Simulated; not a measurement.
Reaction (substitution at a C–B bond): `CBCCCl` + HI → `ClCCI` + `BC`

Gas-phase electronic energies from the program, PBE0-D4/def2-TZVP geometries. CCSD(T)/CBS adds triple-zeta CCSD(T) − MP2 to the extrapolated MP2 energy (def2 sets, frozen cores). This one scheme is used for every species. Functionals use def2-TZVPP. Elements past krypton have def2 core potentials. For I outer-core shells are correlated without core-valence functions, which leaves a few kJ/mol of doubt a bond. Each species was taken in one conformer, which may not be the lowest.

Problem. Is it downhill or uphill in electronic energy at CCSD(T)/CBS, and by how much? (An estimate is asked.)

Solution. The program gave: Uphill: ΔE = +43.8 kJ/mol.

Problem. What do these levels give: B2PLYP, SCS-MP2/def2-TZVPP, CCSD(T)/def2-TZVPP, HF/def2-QZVPP, SCS-MP2/def2-QZVPP, CCSD/CBS(def2)? (An estimate is asked.)

Solution. The program gave: B2PLYP 46.2, SCS-MP2/def2-TZVPP 40.6, CCSD(T)/def2-TZVPP 48.3, HF/def2-QZVPP 46.8, SCS-MP2/def2-QZVPP 38.5, CCSD/CBS(def2) 45.8 kJ/mol.

Largest T1 diagnostic among the species: 0.009.

Wall-clock times of runs on species here (2 to 13 atoms): PBE0-D4/def2-TZVPP single point (4 runs), 0.35 to 3.6 s each; PBE0-D4/def2-TZVP vibrational analysis (3 runs), 3.6 s to 2.8 min each. They ran on 2 to 4 threads of AMD EPYC 7R13 or Arm Neoverse V2 (where recorded). Some hosts were shared, and the program was a development build.
